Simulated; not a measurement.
Mt, configuration [Rn] 5f14 6d7 7s2 (a chosen configuration; the ground configuration is not known). Method: scalar-relativistic Kohn-Sham, PBE, spin-unpolarised, spherical densities, point nucleus; computed with a radial shooting solver on a logarithmic mesh with Libxc functionals.

Local quantities along the radius. ELF = 1/(1 + alpha^2) is the electron localisation function; alpha = (tau - tau_W)/tau_unif compares the Pauli kinetic energy density with that of the uniform gas. tau is taken from the large components.

```
   r/bohr * ELF (the largest magnitude, 1, reaches the edge; | marks zero)
0.0004619 |                                                      *
 0.000631 |                                                      *
 0.000862 |                                                      *
 0.001178 |                                                      *
 0.001609 |                                                      *
 0.002198 |                                                      *
 0.003003 |                                                      *
 0.004135 |                                                     *
 0.005649 |                                                    *
 0.007718 |                                            *
  0.01054 |                          *
   0.0144 |                 *
  0.01968 |                          *
  0.02688 |                                       *
  0.03673 |                                      *
  0.05018 |                      *
  0.06855 |                      *
  0.09365 |                                     *
   0.1279 |                          *
   0.1762 |                     *
   0.2407 |                                      *
   0.3288 |                       *
   0.4492 |                       *
   0.6137 |                                  *
   0.8384 |                         *
    1.145 |                          *
    1.565 |                         *
    2.138 |                      *
    2.921 |                     *
     3.99 |           *
    5.451 | *
    7.447 *
```

On this mesh the ELF has minima near r = 0.014, 0.059, 0.15, 0.38, 0.98 bohr, which separate the shells, and maxima near 0.032 (0.75), 0.094 (0.69), 0.24 (0.70), 0.61 (0.64), 1.3 (0.51), 2.5 (0.42).

Cost: the run behind this took 0.3 s on one thread (processor not recorded).
